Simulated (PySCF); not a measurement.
A PySCF script (with the pyscf-properties extension) for the NMR shieldings of SiMe2(OiPr)2 (SMILES CC(C)O[Si](C)(C)OC(C)C), on a PBE0-D3(BJ)/def2-SVP geometry:

```python
import basis_set_exchange as bse
import numpy as np
from pyscf import gto, dft
from pyscf.prop import nmr

atoms = """
Si    1.083266   -0.502833    0.382592
C     1.557638   -0.682879    2.176791
H     1.723430   -1.744772    2.416934
H     0.759244   -0.315274    2.839518
H     2.482130   -0.130259    2.404105
C     2.456688   -1.036778   -0.756582
H     2.657226   -2.113310   -0.643703
H     3.382009   -0.488536   -0.520367
H     2.207106   -0.840755   -1.809282
O     0.746954    1.078638   -0.039307
C    -0.212216    1.888338    0.615781
C    -1.029573    2.609826   -0.439755
C     0.491163    2.849761    1.558408
H    -0.897392    1.249499    1.210043
H    -0.368494    3.228482   -1.066106
H    -1.787545    3.261382    0.020785
H    -1.542084    1.889537   -1.094196
H     1.058491    2.301645    2.324958
H     1.198298    3.476544    0.993328
H    -0.229923    3.507043    2.067941
O    -0.293268   -1.430383    0.225656
C    -1.329779   -1.363213   -0.729631
C    -2.220202   -2.572857   -0.521003
C    -0.800264   -1.273627   -2.152063
H    -1.929893   -0.452583   -0.531098
H    -1.656169   -3.496883   -0.722890
H    -3.094527   -2.541880   -1.188430
H    -2.572478   -2.609801    0.519824
H    -0.217553   -0.351200   -2.296659
H    -0.154235   -2.137181   -2.376523
H    -1.629477   -1.266401   -2.875608
"""
names = dict.fromkeys(["Si", "C", "H", "O"], "pcSseg-1")
basis = {el: gto.basis.parse(bse.get_basis(n, elements=[el], fmt="nwchem")) for el, n in names.items()}
mol = gto.M(atom=atoms, basis=basis, charge=0, verbose=0)
mf = dft.RKS(mol, xc="PBE0")
mf.grids.level = 2
mf.grids.alignment = dft.numint.BLKSIZE   # the property module wants whole blocks of grid points
mf.conv_tol = 1e-9
mf.kernel()

calc = nmr.RKS(mf)   # GIAO
C = mf.mo_coeff
Co = C[:, mf.mo_occ > 0]
resp = mf.gen_response(singlet=True, hermi=2)
def vind(x):   # induced exchange potential for any number of trial vectors
    d = np.einsum("pi,xij,qj->xpq", C, 2 * x.reshape(-1, C.shape[1], Co.shape[1]), Co, optimize=True)
    return np.einsum("xpq,pi,qj->xij", resp(d - d.transpose(0, 2, 1)), C, Co, optimize=True).ravel()
mo1, _ = nmr.rhf.solve_mo1(calc, with_cphf=vind)
sigma = calc.kernel(mo1)
for i, s in enumerate(sigma):   # ppm
    w = np.linalg.eigvalsh((s + s.T) / 2)
    print("%2d %-2s iso %8.1f  s11 %8.1f  s22 %8.1f  s33 %8.1f" % (i, mol.atom_pure_symbol(i), w.mean(), *w))
```

Q: What are the results?

A: 
```
 0 Si iso    351.6  s11    327.8  s22    342.3  s33    384.8
 1 C  iso    185.9  s11    177.6  s22    186.9  s33    193.0
 2 H  iso     31.2  s11     26.8  s22     28.8  s33     37.9
 3 H  iso     31.0  s11     27.0  s22     29.6  s33     36.5
 4 H  iso     31.5  s11     27.7  s22     28.7  s33     38.2
 5 C  iso    182.9  s11    177.4  s22    179.5  s33    191.7
 6 H  iso     31.3  s11     27.5  s22     28.6  s33     37.7
 7 H  iso     31.2  s11     26.9  s22     28.8  s33     38.0
 8 H  iso     31.1  s11     26.7  s22     30.1  s33     36.3
 9 O  iso    236.6  s11    204.7  s22    249.4  s33    255.7
10 C  iso    119.5  s11     89.2  s22    112.3  s33    156.9
11 C  iso    157.5  s11    138.8  s22    149.6  s33    184.0
12 C  iso    157.4  s11    138.8  s22    149.3  s33    184.3
13 H  iso     27.3  s11     24.2  s22     28.2  s33     29.7
14 H  iso     30.0  s11     27.4  s22     27.8  s33     34.8
15 H  iso     30.3  s11     26.1  s22     27.7  s33     37.2
16 H  iso     29.8  s11     24.6  s22     30.0  s33     34.7
17 H  iso     30.0  s11     24.7  s22     30.6  s33     34.6
18 H  iso     30.1  s11     27.5  s22     27.9  s33     35.0
19 H  iso     30.4  s11     26.0  s22     27.7  s33     37.4
20 O  iso    241.6  s11    216.8  s22    246.4  s33    261.6
21 C  iso    116.9  s11     91.1  s22    102.9  s33    156.7
22 C  iso    156.9  s11    137.4  s22    148.6  s33    184.7
23 C  iso    157.5  s11    142.2  s22    150.3  s33    180.1
24 H  iso     27.2  s11     22.7  s22     28.6  s33     30.2
25 H  iso     30.1  s11     27.0  s22     28.5  s33     34.9
26 H  iso     30.4  s11     26.3  s22     27.8  s33     37.2
27 H  iso     29.7  s11     25.5  s22     28.1  s33     35.6
28 H  iso     29.4  s11     25.6  s22     29.9  s33     32.8
29 H  iso     30.3  s11     27.0  s22     29.5  s33     34.2
30 H  iso     30.3  s11     26.1  s22     27.8  s33     37.0
```

These numbers come from an equivalent density-fitted implementation of the same equations, which agrees with the script to about 0.01 ppm for H and up to a few tenths of a ppm for heavy atoms, so last digits may differ.

Q: Turn these shieldings into chemical shifts. References, each an isolated molecule treated in the same way: ²⁹Si (σ = 351.99 ppm) and ¹³C (σ = 184.41 ppm) and ¹H (σ = 31.27 ppm) against TMS; ¹⁷O (σ = 334.56 ppm) vs H2O.

A: Averaging equivalent atoms: Si 0: 0.4; C 10/21: 66.2; C 11/12/22/23: 27.1; C 1/5: 0.0; H 13/24: 4.00; H 14/15/16/17/18/19/25/26/27/28/29/30: 1.20; H 2/3/4/6/7/8: 0.06; O 9/20: 95.5 ppm. Experimental scales use liquid or dissolved standards, which lie at an offset from isolated H2O (liquid H2O: subtract about 36 ppm).

Size and cost of the density-fitted run: 294 basis functions; peak memory 2.2 GiB.

Run time: the PBE0/pcSseg-1 NMR shielding run behind this (31 atoms in its input) took 62 s of wall time on 2 threads of AMD EPYC 7R43. The host was shared with other jobs.
